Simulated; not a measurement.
Fe4+, configuration [Ne] 3s1 3p6 3d4 4p1 (not the ground configuration). All-electron calculation, non-relativistic Kohn-Sham, PBE, spin-polarised, spherical densities, point nucleus; open shells are filled with parallel spins first. Program: a radial shooting solver on a logarithmic mesh with Libxc functionals.

Unscreened Slater integrals over Kohn-Sham orbitals (cm^-1). They are taken over the spin-up orbitals.

integral    value
F0(4p,4p)   89406
F2(4p,4p)   47775
F0(4p,3d)  113480
F2(4p,3d)   29543
G1(4p,3d)   10557
G3(4p,3d)  9975.0
F0(4p,3p)  114320
F2(4p,3p)   28039
G0(4p,3p)  7411.8
G2(4p,3p)  8853.8
F0(4p,3s)  114650
G1(4p,3s)  8451.6
F0(3d,3d)  232020
F2(3d,3d)  112210
F4(3d,3d)   70841
F0(3d,3p)  236590
F2(3d,3p)  115070
G1(3d,3p)  140320
G3(3d,3p)   87009
F0(3d,3s)  239710
G2(3d,3s)  107710
F0(3p,3p)  243320
F2(3p,3p)  122840
F0(3p,3s)  246400
G1(3p,3s)  163830
F0(3s,3s)  249800

Derived for the open shells (J is the average intra-shell exchange parameter used in DFT+U). 3d: Racah B = F2/49 - 5 F4/441 = 1487 cm^-1, C = 35 F4/441 = 5622 cm^-1, C/B = 3.78, F4/F2 = 0.631, J = (F2 + F4)/14 = 13070 cm^-1. 4p: J = F2/5 = 9555 cm^-1.

Run time: the calculation behind this took 0.13 s on one thread (processor not recorded).
